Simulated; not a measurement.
Reactions of C3H7ClSi (`CC1(Cl)C[SiH2]1`).

Calculated with an electronic-structure code (gas phase, PBE0-D4/def2-TZVP geometries, no zero-point term in ΔE). CCSD(T)/CBS is the MP2 limit (def2-TZVPP, def2-QZVPP) plus CCSD(T) − MP2 in def2-TZVPP, frozen cores. This one scheme is used for every species. DFT in def2-TZVPP. Triplets are unrestricted, without spin–orbit coupling. Each species was taken in one conformer, which may not be the lowest.

| reaction | CCSD(T)/CBS(def2) (kcal/mol) |
| --- | --- |
| `CC1(Cl)C[SiH2]1` → `[SiH3]C1(Cl)CC1` | -2.1 |
| `CC1(Cl)C[SiH2]1` + H₂O → `CC1(O)C[SiH2]1` + HCl | 7.3 |
| `CC1(Cl)C[SiH2]1` + HCl → `ClC1(Cl)C[SiH2]1` + CH₄ | 8.1 |
| `CC1(Cl)C[SiH2]1` → `[SiH3]/C=C\CCl` | -7.8 |
| `CC1(Cl)C[SiH2]1` → `ClC1C[SiH2]1` + `[CH2]` (triplet) | ? |
| `CC1(Cl)C[SiH2]1` → `C[Si@H]1C[C@H]1Cl` | ? |

Problem. Fill in the missing values. (An estimate is asked.)

Solution. The program gave: `CC1(Cl)C[SiH2]1` → `ClC1C[SiH2]1` + `[CH2]` (triplet): +107.4 kcal/mol; `CC1(Cl)C[SiH2]1` → `C[Si@H]1C[C@H]1Cl`: -8.1 kcal/mol.

Largest T1 diagnostic: 0.012, for `CC1(O)C[SiH2]1`.

Wall times of runs on species here: CCSD(T)/def2-TZVPP single point (11 runs), 0.25 s to 3.5 min each. They ran on 2 to 4 threads of various AMD EPYC, Arm Neoverse and Intel Xeon processors (where recorded). Some shared hosts; development build.
